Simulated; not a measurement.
Species: Ag4+. Configuration: [Kr] 4d7. Method: Dirac Kohn-Sham, PBE, spin-unpolarised, spherical densities, finite nucleus; open shells fill j = l - 1/2 first; Fermi nuclear charge, rms radius 4.5454 fm; computed with a radial shooting solver on a logarithmic mesh with Libxc functionals.

X-ray form factor f0, the Fourier transform of the density (f0(0) = 43):

sin(theta)/lambda (1/angstrom)  f0 (electrons)
0.05                                    42.582
0.1                                     41.385
0.15                                    39.559
0.2                                     37.312
0.25                                    34.862
0.3                                     32.393
0.4                                     27.902
0.5                                     24.345
0.6                                     21.686
0.8                                     18.038
1                                       15.272
1.25                                    12.212
1.5                                      9.690
2                                        6.663

The calculation behind this needed 0.12 s of wall time on one thread (processor not recorded).
